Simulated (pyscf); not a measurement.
H₃Si–Cl + H₃Si–Se–Ge:–Cl [singlet] → H₃Si–Se–SiH₃ + Cl–Ge:–Cl [singlet], a four-centre exchange (singlet surface; Cl–Si, Ge–Se broken, Se–Si, Cl–Ge formed). Single points on ωB97X-D3(BJ)/def2-SVP structures (PySCF, gas phase). Energies in kcal/mol from the separated reactants.

Small-basis levels: PySCF, no dispersion term, spherical d functions. Cost: rough CPU time at the saddle relative to B3LYP/6-31G*+LANL2DZ, from one job on a shared machine.

```json
[
 {"level": "HF/STO-3G", "barrier": "17.1", "reaction energy": "+2.2", "cost": "0.08"},
 {"level": "HF/6-31G*+LANL2DZ", "barrier": "36.0", "reaction energy": "+6.5", "cost": "0.1"},
 {"level": "SVWN5/6-31G*+LANL2DZ", "barrier": "2.0", "reaction energy": "+6.3", "cost": "1.0"},
 {"level": "B3LYP/STO-3G", "barrier": "5.8", "reaction energy": "+2.6", "cost": "0.7"},
 {"level": "M06-2X/6-31G*+LANL2DZ", "barrier": "13.1", "reaction energy": "+7.0", "cost": "2"},
 {"level": "PBE/def2-SVP", "barrier": "8.8", "reaction energy": "+4.1", "cost": "3"},
 {"level": "B3LYP/def2-SVP", "barrier": "17.6", "reaction energy": "+4.4", "cost": "2"},
 {"level": "ωB97M-D3(BJ)/def2-TZVP", "barrier": "13.0", "reaction energy": "+4.2", "cost": "–"}
]
```

Against the last row the barrier runs from -11.0 (SVWN5/6-31G*+LANL2DZ) to +22.9 kcal/mol (HF/6-31G*+LANL2DZ). At SVWN5/6-31G*+LANL2DZ this geometry lies under one side, so the entry may be no barrier of that level: it is a single point on another level's saddle. ωB97M-D3(BJ)/def2-TZVP has limits of its own. On the reactant side the descent ends in a complex, 7.7 kcal/mol under the separated species and 14.6 kcal/mol under the saddle at ωB97X-D3(BJ)/def2-TZVP. On the product side the descent ends in an adduct with a Ge–Se contact, 18.2 kcal/mol under the separated species and 19.9 kcal/mol under the saddle at ωB97X-D3(BJ)/def2-TZVP. What is counted as broken (Ge–Se) persists as a longer contact in the product adduct; parting that adduct is a step of its own. At ωB97X-D3(BJ) the barrier from the zero used here is 7.0 kcal/mol. This is the saddle that the search found; another between the same sides may lie lower. In the def2 sets elements up to Kr have no core potential.
